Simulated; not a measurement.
`C=CC[Te][Hf]([Cl])([Cl])[Cl]` + `CC[SeH]` → `CC[Se][Hf]([Cl])([Cl])[Cl]` + `C=CC[TeH]`  (ligand exchange at the Hf–Te bond)

Computed with an electronic-structure code on PBE0-D4/def2-TZVP structures; ΔE is electronic, products minus reactants. CCSD(T)/CBS is the MP2 limit (def2-TZVPP, def2-QZVPP) plus CCSD(T) − MP2 in def2-TZVPP, frozen cores. DFT in def2-TZVPP. Elements past krypton have def2 core potentials. For Hf, Se, Te outer-core shells are correlated without core-valence functions, which leaves a few kJ/mol of doubt a bond. Scalar relativity is left out up to krypton. One conformer a species, not always the lowest. Close contacts that the SMILES don't draw, and that count in the energies: H···Hf 2.67 Å in `CC[Se][Hf]([Cl])([Cl])[Cl]`.

`C=CC[Te][Hf]([Cl])([Cl])[Cl]`:

Cartesian coordinates in Å:
```
C 0.327 -1.209 -0.734
C -0.858 -0.757 -0.287
C -1.649 0.309 -0.928
Te -1.101 2.088 0.202
Hf 1.216 0.766 1.093
Cl 1.017 -0.973 2.657
Cl 3.026 0.580 -0.380
Cl 1.804 2.587 2.413
H 0.742 -0.864 -1.675
H 0.854 -2.002 -0.216
H -1.263 -1.165 0.637
H -2.722 0.170 -0.808
H -1.394 0.470 -1.973
```

`CC[SeH]`:

Z-matrix (Å, degrees):
```
C
C 1 1.512
H 1 1.091 2 111.2
H 1 1.095 2 110.4 3 120.3
H 1 1.092 2 111.2 3 -120.1
Se 2 1.958 1 114.0 3 57.4
H 2 1.090 1 112.1 3 -179.9
H 2 1.092 1 111.4 3 -59.4
H 6 1.469 2 95.0 1 63.4
```

`CC[Se][Hf]([Cl])([Cl])[Cl]`:

Cartesian coordinates in Å:
```
C -0.422 1.260 -1.412
C -0.599 -0.130 -0.850
Se -1.522 -0.102 0.913
Hf 0.651 -0.936 1.866
Cl 0.383 -1.084 4.165
Cl 2.333 0.584 1.306
Cl 1.151 -3.022 0.944
H 0.211 1.869 -0.766
H 0.048 1.206 -2.399
H -1.384 1.764 -1.520
H 0.370 -0.641 -0.771
H -1.221 -0.767 -1.477
```

`C=CC[TeH]`:

Cartesian coordinates in Å:
```
C -0.075 -0.951 1.468
C -0.472 -0.212 0.440
C 0.271 -0.080 -0.832
Te 1.069 1.916 -1.140
H 0.850 -1.520 1.434
H -0.657 -1.011 2.379
H -1.401 0.349 0.513
H -0.349 -0.270 -1.707
H 1.141 -0.736 -0.870
H -0.377 2.515 -1.686
```

```csv
level,ΔE (kJ/mol),difference from CCSD(T)/CBS
LDA (SPW92),28.9,6.7
PBE-D4,18.5,-3.7
r2SCAN-D4,18.1,-4.1
B97M-V,12.3,-9.9
PBE0-D4,22.3,0.1
revPBE,3.1,-19.1
RPA@PBE/def2-TZVPP,24.0,1.8
MP2/def2-SVP,25.4,3.2
MP2/def2-QZVPP,33.3,11.1
HF/CBS(def2),2.6,-19.6
CCSD(T)/CBS,22.2,0
```

Largest T1 diagnostic among the species: 0.014.

From PBE to PBE0 (25 % exact exchange), in def2-TZVPP and without D4, ΔE moves by +4.7 kJ/mol. The D4 term adds +11.4 kJ/mol with B3LYP and +6.0 kJ/mol with PBE0; it sums over pairs of atoms, weighted by their polarisabilities, and B3LYP, whose exchange is more repulsive, gets the larger term. Leaving LDA and LC-ωPBE aside and taking each functional with its dispersion term where it has one, the values, not all of them listed here, spread over 18.4 kJ/mol, from BLYP-D4 to PBE-QIDH. LDA lies +17.2 kJ/mol from PBE without D4.

B3LYP here is the variant with VWN-RPA as its local correlation; programs differ in this.

CCSD(T)/CBS has its own doubt, a few kJ/mol and more with outer-core shells, so smaller differences from it don't rank the levels.

Wall-clock times of runs on species here (9 to 13 atoms): BLYP-D4/def2-TZVPP single point (4 runs), 1.4 to 2.8 s each on 2 to 4 threads, plus one NVIDIA H100 GPU for 2 of the runs; LC-wPBE/def2-TZVPP single point (2 runs), 3.5 to 4.1 s each on one NVIDIA H100 GPU, with 2 threads; PBE0-D4/def2-TZVPP single point (4 runs), 1.9 to 4.5 s each on 2 to 4 threads, plus one NVIDIA H100 GPU for 2 of the runs; B97M-V/def2-TZVPP single point (4 runs), 4.5 to 15 s each on 2 to 4 threads, plus one NVIDIA H100 GPU for 2 of the runs; CCSD(T)/def2-TZVPP single point (4 runs), 30 s to 1.9 min each on 2 to 4 threads, plus one NVIDIA H100 GPU for 2 of the runs; PBE0-D4/def2-TZVP vibrational analysis (4 runs), 89 s to 4.4 min each on 2 to 4 threads, plus one NVIDIA H100 GPU for 2 of the runs. The processor was AMD EPYC 7R13 (where recorded). Some hosts and some GPUs were shared, so the times are rough. The program was a development build.
